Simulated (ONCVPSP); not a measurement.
# Building the ONCV potential for Lu (LDA (Perdew-Zunger), fully relativistic).

Input for ONCVPSP 4.0.1:

```
# ATOM AND REFERENCE CONFIGURATION
# atsym  z   nc   nv     iexc    psfile
  Lu 71.00    9    5        3      upf
#
#   n    l    f
    1    0    2.00
    2    0    2.00
    2    1    6.00
    3    0    2.00
    3    1    6.00
    3    2   10.00
    4    0    2.00
    4    1    6.00
    4    2   10.00
    4    3   14.00
    5    0    2.00
    5    1    6.00
    5    2    2.00
    6    0    1.00
#
# PSEUDOPOTENTIAL AND OPTIMIZATION
# lmax
    3
#
#   l,   rc,      ep,       ncon, nbas, qcut
    0    1.95    0.00    4    8    7.00
    1    1.25    0.00    4    7    7.80
    2    2.70    0.00    4    9    5.70
    3    0.75    0.00    3    8   22.90
#
# LOCAL POTENTIAL
# lloc, lpopt,  rc(5),   dvloc0
    4    5    0.60   -1.00
#
# VANDERBILT-KLEINMAN-BYLANDER PROJECTORs
# l, nproj, debl
    0    3    2.90
    1    2    1.30
    2    2    3.40
    3    1    1.90
#
# MODEL CORE CHARGE
# icmod, fcfact, rcfact
    0    0.00    0.00
#
# LOG DERIVATIVE ANALYSIS
# epsh1, epsh2, depsh
   -4.00    5.00    0.02
#
# OUTPUT GRID
# rlmax, drl
    6.00    0.01
#
# TEST CONFIGURATIONS
# ncnf
    4
# nvcnf
#   n    l    f
    5
    4    3   14.00
    5    0    2.00
    5    1    6.00
    5    2    1.00
    6    0    2.00
#
    5
    4    3   14.00
    5    0    2.00
    5    1    6.00
    5    2    1.00
    6    0    1.00
#
    5
    4    3   14.00
    5    0    2.00
    5    1    6.00
    5    2    1.00
    6    0    0.00
#
    5
    4    3   14.00
    5    0    2.00
    5    1    6.00
    5    2    2.00
    6    0    0.00
#
```

Command:

```bash
oncvpspr.x < Lu.dat > Lu.out
```

Output (shortened: citation, most of the input echo, consistency checks and plot data are left out):

```
ONCVPSP  (Optimized Norm-Conservinng Vanderbilt PSeudopotential)
relativistic version 4.0.1

#   n    l    f        energy (Ha)
    1    0    2.00    -2.3192034D+03
    2    0    2.00    -3.9455115D+02
    2    1    6.00    -3.3566017D+02    -3.7668587D+02
    3    0    2.00    -8.9362679D+01
    3    1    6.00    -7.2700025D+01    -8.1447879D+01
    3    2   10.00    -5.7315660D+01    -5.9227075D+01
    4    0    2.00    -1.7736823D+01
    4    1    6.00    -1.2516887D+01    -1.4515752D+01
    4    2   10.00    -6.8484507D+00    -7.2134101D+00
    4    3   14.00    -2.9854138D-01    -3.5459742D-01
    5    0    2.00    -2.2058381D+00
    5    1    6.00    -1.0612650D+00    -1.3147551D+00
    5    2    2.00    -5.0845022D-02    -6.1251042D-02
    6    0    1.00    -1.6864780D-01

Reference configufation results
  iterations    35
  all-electron total energy (Ha)   -1.45721336D+04

Begin loop to  construct optimized pseudo wave functions
and semi-local pseudopoentials for all angular momenta

   Wellstate for l =  0  n =  8 kap= -1
     eigenvalue =   2.7314
     asymptotic potential =   3.2314
     half-point radius =  3.9171

Calculating optimized projector #   1

 for l=   0

    Fraction of norm inside rc  0.958182
    Optimizing pswf for qcut=   7.00 a_B^-1,  ecut=  24.47 Ha
    Residual kinetic energy error=  2.57D-07 Ha

    Energy error per electron        Cutoff
         Ha          eV             Ha
         0.01000     0.27211       11.41
         0.00100     0.02721       15.67
         0.00010     0.00272       18.67
         0.00001     0.00027       21.17

Calculating optimized projector #   2

 for l=   0

    Fraction of norm inside rc  0.059029
    Optimizing pswf for qcut=   7.00 a_B^-1,  ecut=  24.47 Ha
    Residual kinetic energy error=  3.46D-07 Ha

    Energy error per electron        Cutoff
         Ha          eV             Ha
         0.01000     0.27211        7.64
         0.00100     0.02721       13.82
         0.00010     0.00272       17.91
         0.00001     0.00027       20.91

Calculating optimized projector #   3

 for l=   0

    Fraction of norm inside rc  0.117116
    Optimizing pswf for qcut=   7.00 a_B^-1,  ecut=  24.47 Ha
    Residual kinetic energy error=  8.68D-06 Ha

    Energy error per electron        Cutoff
         Ha          eV             Ha
         0.01000     0.27211       13.43
         0.00100     0.02721       18.23
         0.00010     0.00272       21.54
         0.00001     0.00027       24.29

   Wellstate for l =  1  n =  6 kap= -2
     eigenvalue =   0.2387
     asymptotic potential =   0.7387
     half-point radius =  4.3866

Calculating optimized projector #   1

 for l=   1

    Fraction of norm inside rc  0.392082
    Optimizing pswf for qcut=   7.78 a_B^-1,  ecut=  30.30 Ha
    Residual kinetic energy error=  1.81D-04 Ha

    Energy error per electron        Cutoff
         Ha          eV             Ha
         0.01000     0.27211       19.84
         0.00100     0.02721       26.13
         0.00010     0.00272       33.57
         0.00001     0.00027       73.54

Calculating optimized projector #   2

 for l=   1

    Fraction of norm inside rc  0.063770
    Optimizing pswf for qcut=   7.78 a_B^-1,  ecut=  30.30 Ha
    Residual kinetic energy error=  1.54D-04 Ha

    Energy error per electron        Cutoff
         Ha          eV             Ha
         0.01000     0.27211       13.71
         0.00100     0.02721       22.26
         0.00010     0.00272       55.58
         0.00001     0.00027      121.99

   Wellstate for l =  1  n =  6 kap=  1
     eigenvalue =  -0.0148

Calculating optimized projector #   1

 for l=   1

    Fraction of norm inside rc  0.488805
    Optimizing pswf for qcut=   7.78 a_B^-1,  ecut=  30.30 Ha
    Residual kinetic energy error=  7.32D-04 Ha

    Energy error per electron        Cutoff
         Ha          eV             Ha
         0.01000     0.27211       22.04
         0.00100     0.02721       29.46
         0.00010     0.00272       76.43
         0.00001     0.00027       94.55

Calculating optimized projector #   2

 for l=   1

    Fraction of norm inside rc  0.063403
    Optimizing pswf for qcut=   7.78 a_B^-1,  ecut=  30.30 Ha
    Residual kinetic energy error=  1.65D-04 Ha

    Energy error per electron        Cutoff
         Ha          eV             Ha
         0.01000     0.27211       15.39
         0.00100     0.02721       24.69
         0.00010     0.00272       33.62
         0.00001     0.00027      115.01

   Wellstate for l =  2  n =  8 kap= -3
     eigenvalue =   3.3492
     asymptotic potential =   3.8492
     half-point radius =  4.3841

Calculating optimized projector #   1

 for l=   2

    Fraction of norm inside rc  0.477558
    Optimizing pswf for qcut=   5.70 a_B^-1,  ecut=  16.24 Ha
    Residual kinetic energy error=  8.32D-08 Ha

    Energy error per electron        Cutoff
         Ha          eV             Ha
         0.01000     0.27211        6.65
         0.00100     0.02721        9.34
         0.00010     0.00272       11.55
         0.00001     0.00027       13.24

Calculating optimized projector #   2

 for l=   2

    Fraction of norm inside rc  0.205751
    Optimizing pswf for qcut=   5.70 a_B^-1,  ecut=  16.24 Ha
    Residual kinetic energy error=  8.27D-06 Ha

    Energy error per electron        Cutoff
         Ha          eV             Ha
         0.01000     0.27211       10.58
         0.00100     0.02721       13.14
         0.00010     0.00272       14.91
         0.00001     0.00027       17.05

   Wellstate for l =  2  n =  8 kap=  2
     eigenvalue =   3.3387

Calculating optimized projector #   1

 for l=   2

    Fraction of norm inside rc  0.526062
    Optimizing pswf for qcut=   5.70 a_B^-1,  ecut=  16.24 Ha
    Residual kinetic energy error=  1.21D-07 Ha

    Energy error per electron        Cutoff
         Ha          eV             Ha
         0.01000     0.27211        7.02
         0.00100     0.02721        9.72
         0.00010     0.00272       11.86
         0.00001     0.00027       13.47

Calculating optimized projector #   2

 for l=   2

    Fraction of norm inside rc  0.207503
    Optimizing pswf for qcut=   5.70 a_B^-1,  ecut=  16.24 Ha
    Residual kinetic energy error=  1.18D-05 Ha

    Energy error per electron        Cutoff
         Ha          eV             Ha
         0.01000     0.27211       10.81
         0.00100     0.02721       13.29
         0.00010     0.00272       15.17
         0.00001     0.00027       17.39

Calculating optimized projector #   1

 for l=   3

    Fraction of norm inside rc  0.632282
    Optimizing pswf for qcut=  22.89 a_B^-1,  ecut= 261.90 Ha
    Residual kinetic energy error=  1.24D-05 Ha

    Energy error per electron        Cutoff
         Ha          eV             Ha
         0.01000     0.27211      188.95
         0.00100     0.02721      215.35
         0.00010     0.00272      236.55
         0.00001     0.00027      356.84

Calculating optimized projector #   1

 for l=   3

    Fraction of norm inside rc  0.646208
    Optimizing pswf for qcut=  22.89 a_B^-1,  ecut= 261.90 Ha
    Residual kinetic energy error=  8.30D-06 Ha

    Energy error per electron        Cutoff
         Ha          eV             Ha
         0.01000     0.27211      190.05
         0.00100     0.02721      216.34
         0.00010     0.00272      236.95
         0.00001     0.00027      260.42

Construct Vanderbilt / Kleinmman-Bylander projectors

B matrix Hermiticity error, ll=  0  kap= -1
   1   2    2.0432D-04
   1   3    6.1532D-04
   2   3   -1.2797D-04

  Orthonormal projector coefficients  3.8643E+01  3.8304E+00  1.2017E+00

B matrix Hermiticity error, ll=  1  kap= -2
   1   2    1.4139D-04

  Orthonormal projector coefficients  2.4263E+01  3.7362E+00

B matrix Hermiticity error, ll=  1  kap=  1
   1   2    1.8313D-04

  Orthonormal projector coefficients  2.4783E+01  2.3373E+00

B matrix Hermiticity error, ll=  2  kap= -3
   1   2    1.1692D-04

  Orthonormal projector coefficients  3.2974E+01  2.4942E+00

B matrix Hermiticity error, ll=  2  kap=  2
   1   2    1.2857D-04

  Orthonormal projector coefficients -1.8859E+01  4.5966E+00

 Orthonormal scalar projector coefficients, l =  1
  2.4242E+01  3.1831E+00  2.7528E-01  5.7053E-03

 Orthonormal spin-orbit projector coefficients, l =  1
  3.2361E+00 -3.1668E+00  5.9632E-01 -7.9325E-02

 Orthonormal scalar projector coefficients, l =  2
  1.4701E+01  9.7020E-01 -9.5719E-02  2.8521E-05

 Orthonormal spin-orbit projector coefficients, l =  2
  1.9828E+01  5.1886E-02  1.3438E-02 -1.2517E-03

 Orthonormal scalar projector coefficients, l =  3
 -1.6408E+01 -8.0484E-05

 Orthonormal spin-orbit projector coefficients, l =  3
  8.9610E-02 -4.9122E-03

Pseudoatom total energy -270.834259

Diagnostic tests using Vanderbilt-Kleinman-Bylander pseudopotentials
  relativistic with J = L +/- 1/2 projectors

   l  kap   rcore       rmatch      e in        delta e    norm test   slope test

   0  -1   1.9520065   2.0112737  -2.2058381   0.0000019   1.0001845   1.0001749
   0  -1   1.9520065   2.0112737  -0.1686478   0.0000019   1.0000295   1.0000243
   0  -1   1.9520065   2.0112737   2.7313522   0.0000320   1.0003086   1.0003086

   1  -2   1.2538070   1.2918753  -1.0612650  -0.0000206   1.0001256   1.0002719
   1   1   1.2538070   1.2918753  -1.3147551   0.0000139   1.0001537   1.0001595
   1  -2   1.2538070   1.2918753   0.2387350   0.0000193   1.0003541   1.0003541
   1   1   1.2538070   1.2918753   0.1940629   0.0000191   1.0003729   1.0003729

   2  -3   2.7125029   2.7948603  -0.0508450  -0.0000004   1.0000124   1.0000190
   2   2   2.7125029   2.7948603  -0.0612510   0.0000009   1.0000177   1.0000043
   2  -3   2.7125029   2.7948603   3.3491550   0.0000003   1.0000995   1.0000995
   2   2   2.7125029   2.7948603   3.3340938   0.0000004   1.0000930   1.0000930

   3  -4   0.7540538   0.7769485  -0.2985414  -0.0000697   1.0000019   1.0000527
   3   3   0.7540538   0.7769485  -0.3545974   0.0003895   1.0000772   0.9995949

Diagnostic tests using Vanderbilt-Kleinman-Bylander pseudopotentials
  relativistic with scalar and spin-orbit non-local projectors

   l  kap   rcore       rmatch      e in        delta e    norm test   slope test

   0  -1   1.9520065   2.0112737  -2.2058381   0.0000019   1.0001845   1.0001749
   0  -1   1.9520065   2.0112737  -0.1686478   0.0000019   1.0000295   1.0000243
   0  -1   1.9520065   2.0112737   2.7313522   0.0000320   1.0003086   1.0003086

   1  -2   1.2538070   1.2918753  -1.0612650  -0.0001235   1.0001089   0.9995987
   1   1   1.2538070   1.2918753  -1.3147551  -0.0001145   1.0001472   0.9998823
   1  -2   1.2538070   1.2918753   0.2387350  -0.0002371   1.0003593   1.0003593
   1   1   1.2538070   1.2918753   0.1940629  -0.0002397   1.0003755   1.0003755

   2  -3   2.7125029   2.7948603  -0.0508450  -0.0023519   0.9973693   0.9516811
   2   2   2.7125029   2.7948603  -0.0612510   0.0038827   1.0022487   1.0670573
   2  -3   2.7125029   2.7948603   3.3491550   0.0001559   0.9999574   0.9999574
   2   2   2.7125029   2.7948603   3.3340938  -0.0002727   1.0001053   1.0001053

   3  -4   0.7540538   0.7769485  -0.2985414  -0.0000677   1.0000018   1.0000539
   3   3   0.7540538   0.7769485  -0.3545974   0.0003915   1.0000771   0.9995960

Ghost test for J = L + 1/2

 Testing for bound ghosts
   n   l    E NL Schr. Eq   E Basis Diag.   E Cutoff

       0                      -27.871428     92.12  WARNING - GHOST(-)
   1   0       -2.205836       -2.205812     92.12
   2   0       -0.168646       -0.128344     92.12

       1                      -11.247934    140.86  WARNING - GHOST(-)
   2   1       -1.061286       -1.055873    140.86

   3   2       -0.050845       -0.046143     60.16

   4   3       -0.298611       -0.269981    520.27

 Testing for highly-localized positive-energy ghosts
       l    <radius>/rc     E Basis Diag.   E Cutoff

       0        0.957268       11.868225     92.12  WARNING - GHOST(+)

       2        0.751957       28.069085     60.16  WARNING - GHOST(+)

Ghost test for J = L - 1/2

 Testing for bound ghosts
   n   l    E NL Schr. Eq   E Basis Diag.   E Cutoff

       0                      -27.871428     92.12  WARNING - GHOST(-)
   1   0       -2.205836       -2.205812     92.12
   2   0       -0.168646       -0.128344     92.12

       1                      -10.397150    140.86  WARNING - GHOST(-)
   2   1       -1.314741       -1.312370    140.86

       2                      -23.925377     60.16  WARNING - GHOST(-)
   3   2       -0.061250       -0.057694     60.16

   4   3       -0.354208       -0.328572    520.27

 Testing for highly-localized positive-energy ghosts
       l    <radius>/rc     E Basis Diag.   E Cutoff

       0        0.957268       11.868225     92.12  WARNING - GHOST(+)

Test configuration 0

   n   l kap    f        eae           eps        diff
   1   0  -1  2.0000-2319.20338617
   2   0  -1  2.0000 -394.55114602
   2   1  -2  4.0000 -335.66017191
   2   1   1  2.0000 -376.68586956
   3   0  -1  2.0000  -89.36267944
   3   1  -2  4.0000  -72.70002452
   3   1   1  2.0000  -81.44787867
   3   2  -3  6.0000  -57.31565994
   3   2   2  4.0000  -59.22707495
   4   0  -1  2.0000  -17.73682283
   4   1  -2  4.0000  -12.51688749
   4   1   1  2.0000  -14.51575200
   4   2  -3  6.0000   -6.84845070
   4   2   2  4.0000   -7.21341006
   4   3  -4  8.0000   -0.29854138   -0.29861109   -6.97E-05
   4   3   3  6.0000   -0.35459742   -0.35420793    3.89E-04
   5   0  -1  2.0000   -2.20583814   -2.20583619    1.95E-06
   5   1  -2  4.0000   -1.06126501   -1.06128562   -2.06E-05
   5   1   1  2.0000   -1.31475512   -1.31474123    1.39E-05
   5   2  -3  1.2000   -0.05084502   -0.05084542   -3.97E-07
   5   2   2  0.8000   -0.06125104   -0.06125014    9.05E-07
   6   0  -1  1.0000   -0.16864780   -0.16864591    1.90E-06

    Total energies and differences
      AE_ref= -1.45721336E+04  AE_tst= -1.45721336E+04  dif=  0.00E+00
      PS_ref= -2.70834259E+02  PS_tst= -2.70834259E+02  dif= -3.41E-13
      PSP excitation error=  3.41E-13

Test configuration 1

   n   l kap    f        eae           eps        diff
   1   0  -1  2.0000-2319.23595478
   2   0  -1  2.0000 -394.58635054
   2   1  -2  4.0000 -335.69532536
   2   1   1  2.0000 -376.72086815
   3   0  -1  2.0000  -89.39719879
   3   1  -2  4.0000  -72.73454523
   3   1   1  2.0000  -81.48241881
   3   2  -3  6.0000  -57.35042219
   3   2   2  4.0000  -59.26185840
   4   0  -1  2.0000  -17.77186077
   4   1  -2  4.0000  -12.55217224
   4   1   1  2.0000  -14.55085457
   4   2  -3  6.0000   -6.88407384
   4   2   2  4.0000   -7.24895697
   4   3  -4  8.0000   -0.33449654   -0.33243665    2.06E-03
   4   3   3  6.0000   -0.39057437   -0.38799503    2.58E-03
   5   0  -1  2.0000   -2.24360599   -2.24277605    8.30E-04
   5   1  -2  4.0000   -1.09565712   -1.09582920   -1.72E-04
   5   1   1  2.0000   -1.35075772   -1.35079779   -4.01E-05
   5   2  -3  0.6000   -0.06607494   -0.06614921   -7.43E-05
   5   2   2  0.4000   -0.07802719   -0.07808501   -5.78E-05
   6   0  -1  2.0000   -0.17668432   -0.17665354    3.08E-05

    Total energies and differences
      AE_ref= -1.45721336E+04  AE_tst= -1.45722437E+04  dif= -1.10E-01
      PS_ref= -2.70834259E+02  PS_tst= -2.70944345E+02  dif= -1.10E-01
      PSP excitation error= -1.34E-05

Test configuration 2

   n   l kap    f        eae           eps        diff
   1   0  -1  2.0000-2319.48819195
   2   0  -1  2.0000 -394.83705101
   2   1  -2  4.0000 -335.94608080
   2   1   1  2.0000 -376.97174093
   3   0  -1  2.0000  -89.64739351
   3   1  -2  4.0000  -72.98473992
   3   1   1  2.0000  -81.73264576
   3   2  -3  6.0000  -57.60060733
   3   2   2  4.0000  -59.51205325
   4   0  -1  2.0000  -18.02221150
   4   1  -2  4.0000  -12.80258569
   4   1   1  2.0000  -14.80121709
   4   2  -3  6.0000   -7.13449585
   4   2   2  4.0000   -7.49936653
   4   3  -4  8.0000   -0.58483648   -0.58362519    1.21E-03
   4   3   3  6.0000   -0.64093630   -0.63923098    1.71E-03
   5   0  -1  2.0000   -2.49432161   -2.49362084    7.01E-04
   5   1  -2  4.0000   -1.34585346   -1.34596274   -1.09E-04
   5   1   1  2.0000   -1.60129102   -1.60129516   -4.15E-06
   5   2  -3  0.6000   -0.29384894   -0.29388903   -4.01E-05
   5   2   2  0.4000   -0.30849586   -0.30851540   -1.95E-05
   6   0  -1  1.0000   -0.38553304   -0.38549652    3.65E-05

    Total energies and differences
      AE_ref= -1.45721336E+04  AE_tst= -1.45719650E+04  dif=  1.69E-01
      PS_ref= -2.70834259E+02  PS_tst= -2.70665734E+02  dif=  1.69E-01
      PSP excitation error=  4.94E-05

Test configuration 3

psatom_r: WARNING lschvkbb convergence error n,l,kap,iter=   3   2  -3

ea(ii),et,emin,emax -5.084542E-02 -5.592996E-02 -5.592996E-02 -5.592996E-02

psatom_r: WARNING lschvkbb convergence error n,l,kap,iter=   4   3  -4

ea(ii),et,emin,emax -3.059256E-01 -2.753330E-01 -2.753330E-01 -2.753330E-01

psatom_r: WARNING lschvkbb convergence error n,l,kap,iter=   1   0  -1

ea(ii),et,emin,emax -2.212948E+00 -1.991653E+00 -1.991653E+00 -1.991653E+00

psatom_r: WARNING lschvkbb convergence error n,l,kap,iter=   2   1  -2

ea(ii),et,emin,emax -1.068154E+00 -9.613390E-01 -9.613390E-01 -9.613390E-01

psatom_r: WARNING lschvkbb convergence error n,l,kap,iter=   3   2  -3

ea(ii),et,emin,emax -5.084542E-02 -4.576088E-02 -4.576088E-02 -4.576088E-02

psatom_r: WARNING lschvkbb convergence error n,l,kap,iter=   2   0  -1

ea(ii),et,emin,emax -1.733923E-01 -1.560530E-01 -1.560530E-01 -1.560530E-01
run_config_r: WARNING for fully non-local PS atom,
 WARNING no output for configuration 4

Test configuration 4

   n   l kap    f        eae           eps        diff
   1   0  -1  2.0000-2319.42773286
   2   0  -1  2.0000 -394.77342570
   2   1  -2  4.0000 -335.88250826
   2   1   1  2.0000 -376.90834522
   3   0  -1  2.0000  -89.58490512
   3   1  -2  4.0000  -72.92225061
   3   1   1  2.0000  -81.67011639
   3   2  -3  6.0000  -57.53778099
   3   2   2  4.0000  -59.44919351
   4   0  -1  2.0000  -17.95904793
   4   1  -2  4.0000  -12.73908591
   4   1   1  2.0000  -14.73796576
   4   2  -3  6.0000   -7.07055288
   4   2   2  4.0000   -7.43552494
   4   3  -4  8.0000   -0.52057227   -0.52208489   -1.51E-03
   4   3   3  6.0000   -0.57663495   -0.57772977   -1.09E-03
   5   0  -1  2.0000   -2.42791054   -2.42829731   -3.87E-04
   5   1  -2  4.0000   -1.28425348   -1.28420425    4.92E-05
   5   1   1  2.0000   -1.53740448   -1.53737471    2.98E-05
   5   2  -3  1.2000   -0.25507372   -0.25503768    3.60E-05
   5   2   2  0.8000   -0.26814863   -0.26812104    2.76E-05
   6   0  -1  0.0000   -0.35999121   -0.35999121    0.00E+00

    Total energies and differences
      AE_ref= -1.45721336E+04  AE_tst= -1.45718718E+04  dif=  2.62E-01
      PS_ref= -2.70834259E+02  PS_tst= -2.70572580E+02  dif=  2.62E-01
      PSP excitation error=  3.87E-05
```

Note: ghosts flagged at negative energy: s at -758.4 eV, p3/2 at -306.1 eV, p1/2 at -282.9 eV, d3/2 at -651.0 eV; GHOST(+) flagged for s at 323.0 eV. A true bound ghost makes a file unfit for plane-wave use.

The run took about 6.3 s on one core of a shared server CPU.
